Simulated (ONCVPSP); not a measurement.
promethium ONCV: all-electron and pseudo phase curves

```
Element                 : Pm (Z = 61)
Generator               : ONCVPSP 4.0.1
Type                    : optimised norm-conserving Vanderbilt (ONCV)
Functional              : PBEsol
Relativity              : scalar-relativistic
Frozen core             : [Kr] 4d10
Valence charge          : 15
Reference configuration : 4f5 5s2 5p6 6s1 (charge +1)
Partial waves           : 5s+6s: rc 2.55 bohr, ncon 4, nbas 8, qcut 4.7 1/bohr, 2 projectors; 5p: rc 2.85 bohr, ncon 3, nbas 7, qcut 5.6 1/bohr, 3 projectors, debl 0.7 Ha; d scattering state at 0.22 Ha: rc 2.25 bohr, ncon 5, nbas 8, qcut 4.1 1/bohr, 3 projectors, debl 1.9 Ha; 4f: rc 1.25 bohr, ncon 3, nbas 8, qcut 15 1/bohr, 2 projectors, debl 4.85 Ha
Local potential         : polynomial inside 1.05 bohr (lpopt 5, dvloc0 0 Ha)
Core correction         : Teter function, fcfact 3.5, rcfact 1.35
```

In the p channel the program set the typed energies aside and used -1.057, 0.250, 0.950 Ha. In the d channel the program set the typed energies aside and used 0.050, 1.950, 3.850 Ha.

The phase is arctan(r·R′/R) of the radial function R(r), unwrapped; energies in Ha, scanned from -3 to 5 Ha. A pole is an energy at which the radial function vanishes at the test radius. The pseudo phase is shifted by a multiple of π to meet the all-electron one at the reference energy, and phase errors are pseudo minus all-electron; the curves can meet again beyond the range given. Levels narrower than the energy grid can be missing from the lists of poles.

Task: For each channel, where are the poles, and over which energies does the pseudopotential scatter like the atom?

Result:

```csv
channel,radius (bohr),reference energy (Ha),"poles, all-electron","poles, pseudo",unbroken range about the reference energy with phases within 0.05 rad,phase error 1 Ha above the reference energy (rad)
s,2.59,-0.31,"-1.66, 2.13","-1.66, 2.06",below 3.1,-0.002
p,2.89,-1.06,"-0.94, 1.97","-0.94, 1.97",below 2.7,+0.000
d,2.29,0.05,0.89,0.89,the whole range,-0.000
f,1.27,-0.30,0.72,0.72,the whole range,+0.000
```

Note: ghosts flagged at negative energy: s at -142.8 eV; GHOST(+) flagged for p at 75.8 eV, d at 244.7 eV. A true bound ghost makes a file unfit for plane-wave use.

Phases in the f channel:

```
E (Ha)  all-electron  pseudo
 -2.98         1.067   1.067
 -2.54         0.985   0.985
 -2.10         0.855   0.856
 -1.66         0.622   0.623
 -1.22         0.160   0.161
 -0.78        -0.557  -0.557
 -0.34        -1.089  -1.089
  0.10        -1.364  -1.364
  0.54        -1.523  -1.523
  0.98        -1.633  -1.632
  1.42        -1.722  -1.722
  1.86        -1.807  -1.806
  2.30        -1.898  -1.897
  2.74        -2.009  -2.008
  3.18        -2.159  -2.158
  3.62        -2.382  -2.381
  4.06        -2.727  -2.727
  4.50        -3.197  -3.197
  4.94        -3.648  -3.647
```

Timing: the ONCVPSP run behind this needed 5.5 s on one thread (processor not recorded).
